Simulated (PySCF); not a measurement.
# Relativistic terms along the 12-electron series

Hartree-Fock calculated with PySCF 2.14 for the closed shells 1s1/2, 2s1/2, 2p1/2, 2p3/2, 3s1/2, each ion in its own even-tempered s, p basis with a Gaussian nucleus. DC is four-component Dirac-Coulomb; Gaunt and Breit enter at first order (for levels, after relaxing the spinors in their mean field); X2C-1e keeps the bare 1/r₁₂; QED is absent.

Interval 3p3/2 − 3p1/2 (empty levels) in eV:

```csv
ion,bare X2C-1e,screened X2C-1e,DC,DC+Breit,bare/DC+Breit,screened/DC+Breit
Al⁺,0.01675,0.01417,0.01358,0.01275,1.314,1.111
V¹¹⁺,1.396,1.273,1.258,1.218,1.146,1.045
As²¹⁺,8.759,8.219,8.165,7.989,1.096,1.029
Ru³²⁺,34.13,32.53,32.42,31.89,1.070,1.020
Cs⁴³⁺,95.69,92.03,91.89,90.66,1.055,1.015
Dy⁵⁴⁺,222.4,215.1,215.1,212.6,1.046,1.012
Os⁶⁴⁺,431.6,418.9,419.5,415.1,1.040,1.009
Ra⁷⁶⁺,876.5,853.2,855.6,847.3,1.035,1.007
No⁹⁰⁺,1865,1818,1827,1811,1.030,1.004
```

The bare one-electron operator overshoots most at low Z (ratio 1.31 for Al⁺, 1.03 for No⁹⁰⁺), because the two-electron spin-orbit terms, set mainly by the inner electrons, fall against the nuclear term as σ/Z; here (ratio − 1) × Z is 4.1 for the first ion and 3.1 for the last. From Z = 23 to 102 the DC+Breit interval grows as Z to the power 4.90.

Timing: 9 timed runs behind this took 56 s to 2 min of wall time each (median 74 s), on one thread of various AMD EPYC, Arm Neoverse and Intel Xeon processors. The hosts were shared with other jobs, which can slow a run.
